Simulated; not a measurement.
Reactions of `N[Si](F)([SiH3])Cl`.

Isolated molecules relaxed with PBE0-D4/def2-TZVP; ΔE leaves out vibrations. CCSD(T)/CBS is the MP2 limit (def2-TZVPP, def2-QZVPP) plus CCSD(T) − MP2 in def2-TZVPP, frozen cores. This one scheme is used for every species, atoms too. Functionals use def2-TZVPP. Open shells (•) are unrestricted, without spin–orbit coupling. Spin–orbit coupling would lower the free atoms: a little for F. Each species was taken in one conformer, which may not be the lowest.

```
                                                 reaction  PBE0-D4 (kJ/mol)  HF/CBS(def2) (kJ/mol)  CCSD(T)/CBS(def2) (kJ/mol)
`N[Si](F)([SiH3])Cl` + `BO` → `OB[Si](F)([SiH3])Cl` + NH₃                82                    107                          91
           `N[Si](F)([SiH3])Cl` → F• + `N[Si]([SiH3])Cl`•               624                    498                         657
 `N[Si](F)([SiH3])Cl` + HCl → `F[Si]([SiH3])(Cl)Cl` + NH₃               -37                    -30                         -35
             `N[Si](F)([SiH3])Cl` → `N[Si]F` + `[SiH3]Cl`               156                    120                         139
             `N[Si](F)([SiH3])Cl` → `F[Si]Cl` + `N[SiH3]`               185                    153                         169
  `N[Si](F)([SiH3])Cl` + H₂O → `O[Si](F)([SiH3])Cl` + NH₃               -44                    -54                         -46
             `N[Si](F)([SiH3])Cl` → `N[Si]Cl` + `F[SiH3]`               157                    121                         140
      `N[Si](F)([SiH3])Cl` + H₂O → `N[Si](O)(F)Cl` + SiH₄              -110                   -153                        -123
`N[Si](F)([SiH3])Cl` + CH₃OH → `CO[Si](N)(F)[SiH3]` + HCl                -3                    -13                         -10
  `N[Si](F)([SiH3])Cl` + H–F → `F[Si](F)([SiH3])Cl` + NH₃               -77                    -96                         -80
```

Largest T1 diagnostic: 0.015, for `N[Si]([SiH3])Cl`•.

Wall-clock times of runs on species here (2 to 14 atoms): PBE0-D4/def2-TZVPP single point (21 runs), 0.15 to 4.5 s each on 2 to 4 threads, plus one NVIDIA H100 GPU for one of the runs; PBE0-D4/def2-TZVP vibrational analysis (19 runs), 0.8 s to 2.4 min each on 2 to 4 threads. They ran on various AMD EPYC, Arm Neoverse and Intel Xeon processors (where recorded). Some hosts and some GPUs were shared, so the times are rough. The program was a development build.
